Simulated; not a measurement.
BO, charge +1, singlet, at a GFN2-xTB geometry (a state made from the parent by changing its charge); REVPBE/def2-TZVP.

The input:
Input:
```yaml
crystal:
  periodic: [false, false, false]
  atoms:
    - {symbol: B, position_ang: [-0.00000000, -0.00000000, -0.70456544]}
    - {symbol: O, position_ang: [0.00000000, 0.00000000, 0.44035340]}
basis:
  gaussian:
    orbitals: def2-TZVP
hamiltonian:
  xc: revpbe
total_charge: 1
accuracy: high
```

What the program printed (banner, timings and long lists left out):

```
Functional definition: revPBE
866 factors; integrals over basis functions are off by at most 3.7e-9 eV
mean field evaluation 1: about -2679.9715 eV, gradient 1.3e2 eV
mean field evaluation 2: about -2483.2160 eV, gradient 2.4e2 eV
mean field evaluation 4: about -2708.5831 eV, gradient 1.7e1 eV
mean field evaluation 8: about -2709.1068 eV, gradient 2.9e-1 eV
mean field evaluation 16: about -2709.1070 eV, gradient 6.8e-7 eV
mean field -2709.10698355 eV, -99.5578453468 hartree, gradient 5.1e-8 eV, S^2 0.000000; 0 other end points of the search recorded, 0 dependent functions left out
reference -2709.10698746 eV, -99.5578454905 hartree; 6, 6 occupied and 56, 56 virtual orbitals, 866 factors
Total energy: -2709.10698746 eV, -99.5578454905 hartree
```
